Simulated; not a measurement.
At81+, configuration [He] 2s2. Method: Dirac Kohn-Sham, PBEsol, spin-unpolarised, spherical densities, point nucleus; computed with a radial shooting solver on a logarithmic mesh with Libxc functionals.

Normalised radial functions P(r) = r R(r) (large component), r in bohr:

```
   r/bohr * 2s1/2, o 2p3/2 (the largest magnitude, 4.14, reaches the edge; | marks zero, & curves that meet)
 0.001247                             o      *
 0.001511                             o       *
 0.001816                             o        *
 0.002183                             o         *
 0.002645                             |o         *
 0.003179                             |o          *
 0.003821                             |o           *
  0.00463                             | o           *
 0.005566                             |  o           *
  0.00669                             |  o           *
 0.008106                             |    o        *
 0.009744                             |     o      *
  0.01171                             |       o  *
  0.01419                             |      *  o
  0.01706                             |  *         o
   0.0205                          *  |               o
  0.02484                    *        |                   o
  0.02986              *              |                     o
   0.0359        *                    |                        o
  0.04349    *                        |                         o
  0.05228  *                          |                         o
  0.06284   *                         |                       o
  0.07614       *                     |                   o
  0.09153             *               |              o
     0.11                   *         |         o
   0.1333                        *    |    o
   0.1602                           * |  o
   0.1926                            *|o
```

2s1/2: eigenvalue -26655 eV, 1 radial node at r = 0.0189 bohr, <r> = 0.0611 bohr, 90 % of the charge inside 0.0958 bohr. 2p3/2 (empty): eigenvalue -23485 eV, 0 radial nodes, <r> = 0.0581 bohr, 90 % of the charge inside 0.0937 bohr.

Timing: the calculation behind this took 0.02 s of wall time on one thread (processor not recorded).
